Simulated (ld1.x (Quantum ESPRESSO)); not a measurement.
Scattering properties, PAW potential for Ac

actinium, PAW, made with ld1.x (Quantum ESPRESSO) 7.5 (PBEsol, fully relativistic). Core [Xe] 4f14 5d10, reference 6s2 6p6 6d1 7s2 7p0. Waves: 6s (bound): rcut 2.20, rcutus 2.85 bohr; 7s (bound): rcut 2.20, rcutus 2.85 bohr; 6p (bound): rcut 2.90, rcutus 3.25 bohr; 7p (bound, empty): rcut 2.90, rcutus 3.25 bohr; 6d (bound): rcut 2.85, rcutus 3.00 bohr; 6d channel at 0.3 Ry: rcut 2.85, rcutus 3.00 bohr; 5f channel at 0.05 Ry: rcut 3.05, rcutus 3.75 bohr; 5f channel at 2.2 Ry: rcut 3.05, rcutus 3.75 bohr. Local part: all-electron potential smoothed inside 2.55 bohr (lloc = -1). Core correction: Bessel-smoothed model core inside 2.25 bohr. Augmentation charge: PSQ, inside the norm-conserving radii.

Open shells are filled in proportion to 2j + 1 (rel_dist='average').

The phase is arctan(r·u′/u) with u = r·R(r), unwrapped; energies in Ry, scanned from -5 to 5 Ry. A pole is an energy at which the radial function vanishes at the test radius. The pseudo phase is shifted by a multiple of π to meet the all-electron one at the reference energy, and phase errors are pseudo minus all-electron; the curves can meet again beyond the range given. Levels narrower than the energy grid can be missing from the lists of poles.

```json
{"channel": "p1/2", "radius (bohr)": "4.03", "reference energy (Ry)": "-0.11", "poles, all-electron": "-1.82, 1.37", "poles, pseudo": "-2.86, -1.82, 1.28", "unbroken range about the reference energy with phases within 0.05 rad": "-2.8 to 2.2", "phase error 1 Ry above the reference energy (rad)": "-0.013"}
{"channel": "p3/2", "radius (bohr)": "4.03", "reference energy (Ry)": "-0.08", "poles, all-electron": "-1.29, 1.81", "poles, pseudo": "-1.29, 1.76", "unbroken range about the reference energy with phases within 0.05 rad": "below 3.0", "phase error 1 Ry above the reference energy (rad)": "-0.005"}
{"channel": "d3/2", "radius (bohr)": "4.03", "reference energy (Ry)": "-0.18", "poles, all-electron": "0.18, 3.25", "poles, pseudo": "0.18, 3.15", "unbroken range about the reference energy with phases within 0.05 rad": "below 4.1", "phase error 1 Ry above the reference energy (rad)": "-0.000"}
{"channel": "d5/2", "radius (bohr)": "4.03", "reference energy (Ry)": "-0.16", "poles, all-electron": "0.26, 3.37", "poles, pseudo": "0.26, 3.27", "unbroken range about the reference energy with phases within 0.05 rad": "below 4.2", "phase error 1 Ry above the reference energy (rad)": "-0.000"}
{"channel": "f5/2", "radius (bohr)": "4.03", "reference energy (Ry)": "0.05", "poles, all-electron": "0.06, 2.18", "poles, pseudo": "0.06, 2.19", "unbroken range about the reference energy with phases within 0.05 rad": "0.0 to 0.6", "phase error 1 Ry above the reference energy (rad)": "+0.172"}
{"channel": "f7/2", "radius (bohr)": "4.03", "reference energy (Ry)": "0.05", "poles, all-electron": "0.10, 2.22", "poles, pseudo": "0.10, 2.22", "unbroken range about the reference energy with phases within 0.05 rad": "below 0.6", "phase error 1 Ry above the reference energy (rad)": "+0.207"}
```

The ghost test of this file was not conclusive.

Phases in the p1/2 channel:

```
E (Ry)  all-electron  pseudo
 -5.00         1.454   4.596
 -4.74         1.450   4.593
 -4.48         1.447   4.589
 -4.22         1.442   4.585
 -3.96         1.437   4.580
 -3.70         1.432   4.575
 -3.44         1.426   4.570
 -3.18         1.418   4.565
 -2.92         1.410   4.580
 -2.66         1.399   1.387
 -2.40         1.383   1.378
 -2.14         1.356   1.352
 -1.88         0.780   0.765
 -1.62        -1.750  -1.753
 -1.36        -1.792  -1.795
 -1.10        -1.831  -1.834
 -0.84        -1.884  -1.886
 -0.58        -1.970  -1.972
 -0.32        -2.144  -2.145
 -0.06        -2.632  -2.632
  0.20        -3.764  -3.775
  0.46        -4.335  -4.347
  0.72        -4.531  -4.544
  0.98        -4.628  -4.641
  1.24        -4.688  -4.704
  1.50        -4.733  -4.754
  1.76        -4.773  -4.800
  2.02        -4.813  -4.851
  2.28        -4.860  -4.920
  2.54        -4.926  -5.035
  2.80        -5.040  -5.298
  3.06        -5.312  -6.168
  3.32        -6.270  -7.194
  3.58        -7.267  -7.510
  3.84        -7.550  -7.634
  4.10        -7.663  -7.700
  4.36        -7.725  -7.742
  4.62        -7.764  -7.771
  4.88        -7.793  -7.793
```

The calculation behind this took 8.8 s on one thread (processor not recorded).
